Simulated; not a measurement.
InH2(nPr) (C₃H₉In), relaxed as a singlet with RKS PBE-D4/def2-SVP, starting from the GFN2-xTB geometry. Force threshold 0.02 eV/Å.

In the def2 sets In takes a core potential; there is no spin–orbit coupling. Another isomer (singlet) lies 0.55 eV lower at PBE0-D4/def2-TZVP; other spin states weren't run for this one.

Start:

```xyz
13

C     0.676    0.258   -0.316
C    -0.657   -0.047    0.365
C    -1.241    1.203    1.020
In    1.529   -1.571   -1.286
H     2.661   -2.672   -0.531
H     1.138   -2.121   -2.900
H     0.540    1.028   -1.081
H     1.399    0.627    0.418
H    -0.516   -0.820    1.130
H    -1.371   -0.431   -0.372
H    -1.417    1.977    0.276
H    -2.186    0.973    1.507
H    -0.555    1.596    1.768
```

```tsv
step	energy (eV)	largest force component (eV/Å)	SCF passes
1	-8423.5792	0.755	18
2	-8423.6411	0.237	19
3	-8423.6656	0.082	20
4	-8423.6663	0.033	21
5	-8423.6664	0.013	13
```

Force components are those of the run's own axes.

End:

```xyz
13

C     0.697    0.215   -0.337
C    -0.648   -0.055    0.358
C    -1.241    1.195    1.019
In    1.541   -1.579   -1.293
H     2.669   -2.611   -0.430
H     1.059   -2.030   -2.920
H     0.576    0.993   -1.121
H     1.441    0.598    0.393
H    -0.529   -0.848    1.131
H    -1.384   -0.460   -0.373
H    -1.418    1.996    0.271
H    -2.210    0.979    1.517
H    -0.552    1.606    1.786
```

By distances, no bond broke or formed. The bond that changes most is C1–In4, from 2.24 to 2.20 Å (atoms count from 1).

No frequencies were taken in this run, so the end may be a saddle point.

It took 6 s on 2 threads of Intel Xeon Platinum 8488C on a shared host.
